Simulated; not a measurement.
Cost and result for the atomization energy of `BN([SiH3])[SiH2]C` (15 atoms, 14 bonds).

Z-matrix (Å, degrees):
```
Si
N 1 1.749
H 1 1.487 2 109.5
H 1 1.486 2 110.4 3 118.7
H 1 1.482 2 108.9 3 -120.4
Si 2 1.761 1 119.8 3 -53.0
B 2 1.407 1 122.2 3 126.5
C 6 1.860 2 111.3 1 109.1
H 6 1.490 2 106.2 1 -11.0
H 6 1.485 2 109.1 1 -128.2
H 7 1.203 2 119.2 1 179.6
H 7 1.199 2 120.6 1 -0.5
H 8 1.092 6 110.8 2 -59.2
H 8 1.092 6 110.5 2 61.0
H 8 1.093 6 110.6 2 -179.3
```

The species carries charge 0 and has multiplicity 1. The structure was optimised at the PBE0-D4/def2-TZVP level. It is one conformer, not always the lowest. Program: an electronic-structure code. Hardware: A = 2 threads of an AMD EPYC 7R13 on a shared host and a share of an NVIDIA H100 80 GB; B = 2 threads of an AMD EPYC 7R13 on a shared host. Times are those of one run each, without the atoms' runs, and a repeat can differ threefold. Electronic energies, without spin–orbit coupling; frozen cores. CCSD(T)/CBS adds CCSD(T) − MP2 in def2-TZVPP to the MP2 limit, and its time is that of the two runs behind it. T1 = 0.012.

CCSD(T)/CBS is a level of theory with its own doubt, some kJ/mol a heavy atom from the limit and from the frozen cores, so smaller differences don't rank the functionals.

```json
{"level": "r2SCANh-D4/def2-TZVPP [A]", "functions": "317", "wall time": "2.2 s"}
{"level": "CAM-B3LYP-D4/def2-TZVPP [A]", "functions": "317", "wall time": "2.5 s"}
{"level": "B2PLYP/def2-TZVPP [A]", "functions": "317", "wall time": "2.9 s"}
{"level": "BLYP-D4/def2-TZVPP [A]", "functions": "317", "wall time": "2.9 s"}
{"level": "LDA (SPW92)/def2-TZVPP [A]", "functions": "317", "wall time": "3 s"}
{"level": "BHLYP-D4/def2-TZVPP [A]", "functions": "317", "wall time": "3.3 s"}
{"level": "MP2/def2-QZVPP [A]", "functions": "611", "wall time": "3.6 s"}
{"level": "B97M-V/def2-TZVPP [A]", "functions": "317", "wall time": "3.6 s"}
{"level": "ωB97M-V/def2-TZVPP (with forces) [A]", "functions": "317", "wall time": "4 s"}
{"level": "ωB97X-V/def2-TZVPP [A]", "functions": "317", "wall time": "4.1 s"}
{"level": "CCSD(T)/def2-TZVPP [A]", "functions": "317", "wall time": "5.5 s"}
{"level": "CCSD(T)/CBS(def2)", "functions": "–", "wall time": "9.1 s"}
{"level": "CCSD(T)/def2-SVP [B]", "functions": "128", "wall time": "13 s"}
```

(1) What atomization energy does each give, and how far from CCSD(T)/CBS? (Estimate.)

## Answers

(1) Computed: 
| level | atomization (kcal/mol) | difference from CCSD(T)/CBS | per bond |
| --- | --- | --- | --- |
| r2SCANh-D4/def2-TZVPP [A] | 1243.4 | -3.9 | -0.3 |
| CAM-B3LYP-D4/def2-TZVPP [A] | 1257.6 | 10.3 | 0.7 |
| B2PLYP/def2-TZVPP [A] | 1235.7 | -11.6 | -0.8 |
| BLYP-D4/def2-TZVPP [A] | 1241.3 | -6.0 | -0.4 |
| LDA (SPW92)/def2-TZVPP [A] | 1384.8 | 137.5 | 9.8 |
| BHLYP-D4/def2-TZVPP [A] | 1235.2 | -12.1 | -0.9 |
| MP2/def2-QZVPP [A] | 1239.5 | -7.8 | -0.6 |
| B97M-V/def2-TZVPP [A] | 1251.8 | 4.5 | 0.3 |
| ωB97M-V/def2-TZVPP (with forces) [A] | 1253.2 | 5.9 | 0.4 |
| ωB97X-V/def2-TZVPP [A] | 1255.3 | 8.0 | 0.6 |
| CCSD(T)/def2-TZVPP [A] | 1217.4 | -29.9 | -2.1 |
| CCSD(T)/CBS(def2) | 1247.3 | 0.0 | 0.0 |
| CCSD(T)/def2-SVP [B] | 1175.9 | -71.4 | -5.1 |

From r2SCAN to r2SCAN0 (25 % exact exchange), in def2-TZVPP and without D4, the atomization energy moves by −9.3 kcal/mol: exact exchange takes away binding that semilocal exchange gives to molecules. Leaving LDA and LC-ωPBE aside and taking each functional with its dispersion term where it has one, the values, not all of them listed here, spread over 30.4 kcal/mol, from revPBE-D4 to CAM-B3LYP-D4. LDA lies +145.3 kcal/mol from PBE without D4, its usual overbinding. In def2-TZVPP, CCSD(T) changes the Hartree–Fock value by +264.5 kcal/mol (the triples alone add +12.3 kcal/mol) and MP2 changes it by +268.6 kcal/mol; breaking electron pairs costs correlation energy, which Hartree–Fock lacks.
